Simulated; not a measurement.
Species: Pa37+. Configuration: [Kr] 4d10 4f8 (the NIST ground configuration). All-electron calculation, scalar-relativistic Kohn-Sham, LDA (Slater exchange, VWN5 correlation), spin-polarised, spherical densities, finite nucleus; open shells are filled with parallel spins first (spin-orbit coupling, left out, can overturn this in heavy ions); Fermi nuclear charge, rms radius 5.6995 fm. Program: a radial shooting solver on a logarithmic mesh with Libxc functionals.

Radial electron density D(r) = 4 pi r^2 rho(r):

```
   r/bohr * D(r) (the largest magnitude, 178, reaches the edge; | marks zero)
 0.001845 |             *
 0.002081 |               *
 0.002346 |                 *
 0.002645 |                   *
 0.002982 |                      *
 0.003362 |                         *
 0.003821 |                           *
 0.004309 |                              *
 0.004858 |                                 *
 0.005477 |                                   *
 0.006176 |                                     *
 0.006963 |                                      *
 0.007851 |                                       *
 0.008852 |                                       *
 0.009981 |                                       *
  0.01125 |                                      *
  0.01269 |                                     *
  0.01442 |                                    *
  0.01626 |                                   *
  0.01833 |                                   *
  0.02067 |                                    *
   0.0233 |                                      *
  0.02628 |                                         *
  0.02963 |                                             *
   0.0334 |                                                 *
  0.03766 |                                                     *
  0.04246 |                                                      *
  0.04826 |                                                     *
  0.05441 |                                                  *
  0.06135 |                                              *
  0.06917 |                                           *
  0.07799 |                                          *
  0.08794 |                                            *
  0.09915 |                                                *
   0.1118 |                                                  *
    0.126 |                                                   *
   0.1421 |                                               *
   0.1602 |                                        *
   0.1821 |                                *
   0.2053 |                            *
   0.2315 |                           *
    0.261 |                              *
   0.2943 |                               *
   0.3318 |                              *
   0.3741 |                        *
   0.4218 |                 *
   0.4756 |          *
   0.5363 |     *
   0.6095 | *
   0.6872 |*
   0.7748 *
   0.8736 *
    0.985 *
    1.111 *
```

D(r) has 4 maxima, at r = 0.00878, 0.0431, 0.119, 0.297 bohr, and minima at 0.0176, 0.0768, 0.221 bohr, inside which lie 1.84, 10.94, 30.17 electrons.

Run time: the calculation behind this took 0.19 s of wall time on one thread (processor not recorded).
